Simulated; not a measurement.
Program: an electronic-structure code.

input.yaml

```yaml
crystal:
  lattice:
    - [7.67918, 0.0, 0.0]
    - [0.0, 15.358359, 0.0]
    - [0.0, 0.0, 20.219735]
  atoms:
    - { symbol: H, position: [0.409392, 0.0, 0.0494566] }
    - { symbol: H, position: [0.090608, 0.0, 0.0494566] }
    - { symbol: H, position: [0.909392, 0.0, 0.0494566] }
    - { symbol: H, position: [0.590608, 0.0, 0.0494566] }
    - { symbol: H, position: [0.409392, 0.25, 0.0494566] }
    - { symbol: H, position: [0.090608, 0.25, 0.0494566] }
    - { symbol: H, position: [0.909392, 0.25, 0.0494566] }
    - { symbol: H, position: [0.590608, 0.25, 0.0494566] }
    - { symbol: H, position: [0.409392, 0.5, 0.0494566] }
    - { symbol: H, position: [0.090608, 0.5, 0.0494566] }
    - { symbol: H, position: [0.909392, 0.5, 0.0494566] }
    - { symbol: H, position: [0.590608, 0.5, 0.0494566] }
    - { symbol: H, position: [0.409392, 0.75, 0.0494566] }
    - { symbol: H, position: [0.090608, 0.75, 0.0494566] }
    - { symbol: H, position: [0.909392, 0.75, 0.0494566] }
    - { symbol: H, position: [0.590608, 0.75, 0.0494566] }
    - { symbol: Si, position: [0.25, 0.0, 0.0922613] }
    - { symbol: Si, position: [0.75, 0.0, 0.0922613] }
    - { symbol: Si, position: [0.25, 0.25, 0.0922613] }
    - { symbol: Si, position: [0.75, 0.25, 0.0922613] }
    - { symbol: Si, position: [0.25, 0.5, 0.0922613] }
    - { symbol: Si, position: [0.75, 0.5, 0.0922613] }
    - { symbol: Si, position: [0.25, 0.75, 0.0922613] }
    - { symbol: Si, position: [0.75, 0.75, 0.0922613] }
    - { symbol: Si, position: [0.25000859, 0.12469276, 0.15742564] }
    - { symbol: Si, position: [0.75000315, 0.12532206, 0.15712742] }
    - { symbol: Si, position: [0.24999803, 0.37493386, 0.16197786] }
    - { symbol: Si, position: [0.74999913, 0.37510741, 0.16171292] }
    - { symbol: Si, position: [0.25004092, 0.62495265, 0.15664346] }
    - { symbol: Si, position: [0.75005749, 0.6249279, 0.15664126] }
    - { symbol: Si, position: [0.24997982, 0.87497718, 0.16159137] }
    - { symbol: Si, position: [0.75000071, 0.87484341, 0.16152063] }
    - { symbol: Si, position: [9.752e-05, 0.12494224, 0.22306976] }
    - { symbol: Si, position: [0.49991619, 0.12494289, 0.22307454] }
    - { symbol: Si, position: [-0.00048096, 0.37510216, 0.2315772] }
    - { symbol: Si, position: [0.50047769, 0.37510396, 0.23157655] }
    - { symbol: Si, position: [4.848e-05, 0.62461146, 0.22218455] }
    - { symbol: Si, position: [0.50007014, 0.62461275, 0.22218472] }
    - { symbol: Si, position: [-0.00023045, 0.87391127, 0.23089081] }
    - { symbol: Si, position: [0.50020787, 0.87392855, 0.23087978] }
    - { symbol: Si, position: [-0.00180453, 0.00325906, 0.29440228] }
    - { symbol: Si, position: [0.50180308, 0.00326147, 0.29441248] }
    - { symbol: Si, position: [-0.00192747, 0.24509619, 0.29507314] }
    - { symbol: Si, position: [0.50192921, 0.24509912, 0.29507518] }
    - { symbol: Si, position: [0.00025953, 0.5051838, 0.29518509] }
    - { symbol: Si, position: [0.49974242, 0.50518553, 0.29518569] }
    - { symbol: Si, position: [-0.00051252, 0.74437856, 0.29468667] }
    - { symbol: Si, position: [0.50029906, 0.74440466, 0.29466857] }
    - { symbol: Si, position: [0.24999201, 0.05108295, 0.34424018] }
    - { symbol: Si, position: [0.75001676, 0.04550984, 0.35561777] }
    - { symbol: Si, position: [0.24999918, 0.20486936, 0.35365157] }
    - { symbol: Si, position: [0.75000135, 0.20390269, 0.35534772] }
    - { symbol: Si, position: [0.2499952, 0.54651466, 0.35544986] }
    - { symbol: Si, position: [0.74999339, 0.54589255, 0.35510858] }
    - { symbol: Si, position: [0.24993954, 0.7049042, 0.35477741] }
    - { symbol: Si, position: [0.74990199, 0.7039166, 0.3550862] }
    - { symbol: Cl, position: [0.75016338, 0.00143115, 0.45279333] }
    - { symbol: Cl, position: [0.24999915, 0.24654217, 0.45140576] }
    - { symbol: Cl, position: [0.75000351, 0.24875948, 0.45210681] }
    - { symbol: Cl, position: [0.25000586, 0.50174836, 0.4522464] }
    - { symbol: Cl, position: [0.75007521, 0.50079268, 0.45181461] }
    - { symbol: Cl, position: [0.25031528, 0.75425421, 0.45044186] }
    - { symbol: Cl, position: [0.75054282, 0.74895872, 0.45213201] }
    - { symbol: C, position: [-0.14618543, 0.77705404, 0.60582856] }
    - { symbol: F, position: [-0.28055269, 0.80331948, 0.64303121] }
    - { symbol: F, position: [-0.08796223, 0.69972641, 0.62661853] }
    - { symbol: F, position: [-0.01835585, 0.83610842, 0.6073845] }
basis:
  ecutwfc: 420.0
kpoints:
  mp_grid: { grid: [2, 1, 1] }
hamiltonian:
  xc: pbe
  pseudopotentials: { kind: paw, paw: { folder: soft_1 } }
scf:
  occupations: { method: gaussian, width: 0.05 }
  lower_state_search: "off"
neb:
  images: 5
  f_tol: 0.03
  initial_path: idpp
  max_iterations: 8
  constraints:
    - { sites: [0, 1, 2, 3, 4, 5, 6, 7, 8, 9, 10, 11, 12, 13, 14, 15, 16, 17, 18, 19, 20, 21, 22, 23] }
  final_atoms:
    - { symbol: H, position: [0.40939201, 0.0, 0.04945663] }
    - { symbol: H, position: [0.09060797, 0.0, 0.04945663] }
    - { symbol: H, position: [0.90939198, 0.0, 0.04945663] }
    - { symbol: H, position: [0.59060795, 0.0, 0.04945663] }
    - { symbol: H, position: [0.40939201, 0.25, 0.04945663] }
    - { symbol: H, position: [0.09060797, 0.25, 0.04945663] }
    - { symbol: H, position: [0.90939198, 0.25, 0.04945663] }
    - { symbol: H, position: [0.59060795, 0.25, 0.04945663] }
    - { symbol: H, position: [0.40939201, 0.50000001, 0.04945663] }
    - { symbol: H, position: [0.09060797, 0.50000001, 0.04945663] }
    - { symbol: H, position: [0.90939198, 0.50000001, 0.04945663] }
    - { symbol: H, position: [0.59060795, 0.50000001, 0.04945663] }
    - { symbol: H, position: [0.40939201, 0.75000001, 0.04945663] }
    - { symbol: H, position: [0.09060797, 0.75000001, 0.04945663] }
    - { symbol: H, position: [0.90939198, 0.75000001, 0.04945663] }
    - { symbol: H, position: [0.59060795, 0.75000001, 0.04945663] }
    - { symbol: Si, position: [0.24999999, 0.0, 0.09226135] }
    - { symbol: Si, position: [0.74999997, 0.0, 0.09226135] }
    - { symbol: Si, position: [0.24999999, 0.25, 0.09226135] }
    - { symbol: Si, position: [0.74999997, 0.25, 0.09226135] }
    - { symbol: Si, position: [0.24999999, 0.50000001, 0.09226135] }
    - { symbol: Si, position: [0.74999997, 0.50000001, 0.09226135] }
    - { symbol: Si, position: [0.24999999, 0.75000001, 0.09226135] }
    - { symbol: Si, position: [0.74999997, 0.75000001, 0.09226135] }
    - { symbol: Si, position: [0.25036774, 0.12467237, 0.15761903] }
    - { symbol: Si, position: [0.7500331, 0.12537946, 0.1572942] }
    - { symbol: Si, position: [0.24955409, 0.3753651, 0.16224941] }
    - { symbol: Si, position: [0.75009409, 0.37478334, 0.16140692] }
    - { symbol: Si, position: [0.24919032, 0.62485918, 0.15659839] }
    - { symbol: Si, position: [0.75108466, 0.62509387, 0.15617976] }
    - { symbol: Si, position: [0.24982683, 0.87498554, 0.16146797] }
    - { symbol: Si, position: [0.75040407, 0.87460068, 0.16181654] }
    - { symbol: Si, position: [0.00023249, 0.12466973, 0.22323966] }
    - { symbol: Si, position: [0.50020577, 0.12491053, 0.2234994] }
    - { symbol: Si, position: [-0.00155697, 0.3745043, 0.232513] }
    - { symbol: Si, position: [0.50198944, 0.37553277, 0.23197044] }
    - { symbol: Si, position: [-0.00060953, 0.62467609, 0.2228958] }
    - { symbol: Si, position: [0.50120408, 0.62357179, 0.2213933] }
    - { symbol: Si, position: [0.00055319, 0.87335856, 0.23143388] }
    - { symbol: Si, position: [0.49947641, 0.87391667, 0.23080975] }
    - { symbol: Si, position: [-0.00133902, 0.00301985, 0.29464802] }
    - { symbol: Si, position: [0.50139803, 0.00297871, 0.29475073] }
    - { symbol: Si, position: [-0.00143414, 0.24441351, 0.29577146] }
    - { symbol: Si, position: [0.50182143, 0.24529241, 0.29553705] }
    - { symbol: Si, position: [0.00085079, 0.50522674, 0.2953805] }
    - { symbol: Si, position: [0.5141145, 0.50567646, 0.29375069] }
    - { symbol: Si, position: [-0.00213702, 0.74391341, 0.29602329] }
    - { symbol: Si, position: [0.49446489, 0.74351715, 0.29343739] }
    - { symbol: Si, position: [0.25006879, 0.04984228, 0.34537481] }
    - { symbol: Si, position: [0.75008102, 0.04554224, 0.3557295] }
    - { symbol: Si, position: [0.25059437, 0.20355361, 0.35422349] }
    - { symbol: Si, position: [0.7498329, 0.20348945, 0.35545092] }
    - { symbol: Si, position: [0.26499825, 0.54369008, 0.35556913] }
    - { symbol: Si, position: [0.81244253, 0.56295862, 0.38099768] }
    - { symbol: Si, position: [0.24923237, 0.70220601, 0.35645801] }
    - { symbol: Si, position: [0.74127321, 0.71202738, 0.35700846] }
    - { symbol: Cl, position: [0.75099397, 0.00729561, 0.45421865] }
    - { symbol: Cl, position: [0.25034603, 0.24255697, 0.45262245] }
    - { symbol: Cl, position: [0.75159683, 0.24503345, 0.45302907] }
    - { symbol: Cl, position: [0.26199062, 0.4835011, 0.44704706] }
    - { symbol: Cl, position: [0.6969686, 0.4758589, 0.44551146] }
    - { symbol: Cl, position: [0.25757202, 0.75470167, 0.45095655] }
    - { symbol: Cl, position: [0.73606799, 0.77835706, 0.44656387] }
    - { symbol: C, position: [-0.05755417, 0.85212596, 0.60124095] }
    - { symbol: F, position: [-0.03780171, 0.60050895, 0.43245724] }
    - { symbol: F, position: [-0.00319162, 0.77570708, 0.62249907] }
    - { symbol: F, position: [0.08469352, 0.89208589, 0.58104487] }
  order_check: false
```

Command:

```bash
$ dft run input.yaml --threads 4 --pin off --max-ram 10240MiB --backend cpu --events-out ev --progress --plain --runs-dir out
```

**Question.** What happens?

**Answer.** The program refused the input.

```
Error: 8 input errors — fix all and re-run
  1. invalid value for `neb.final_atoms`: atom 16 component z is constrained but differs between the endpoints (Δ = 1.011e-6 Å) — what is held must be identical in both
  2. invalid value for `neb.final_atoms`: atom 17 component z is constrained but differs between the endpoints (Δ = 1.011e-6 Å) — what is held must be identical in both
  3. invalid value for `neb.final_atoms`: atom 18 component z is constrained but differs between the endpoints (Δ = 1.011e-6 Å) — what is held must be identical in both
  4. invalid value for `neb.final_atoms`: atom 19 component z is constrained but differs between the endpoints (Δ = 1.011e-6 Å) — what is held must be identical in both
  5. invalid value for `neb.final_atoms`: atom 20 component z is constrained but differs between the endpoints (Δ = 1.011e-6 Å) — what is held must be identical in both
  6. invalid value for `neb.final_atoms`: atom 21 component z is constrained but differs between the endpoints (Δ = 1.011e-6 Å) — what is held must be identical in both
  7. invalid value for `neb.final_atoms`: atom 22 component z is constrained but differs between the endpoints (Δ = 1.011e-6 Å) — what is held must be identical in both
  8. invalid value for `neb.final_atoms`: atom 23 component z is constrained but differs between the endpoints (Δ = 1.011e-6 Å) — what is held must be identical in both
```
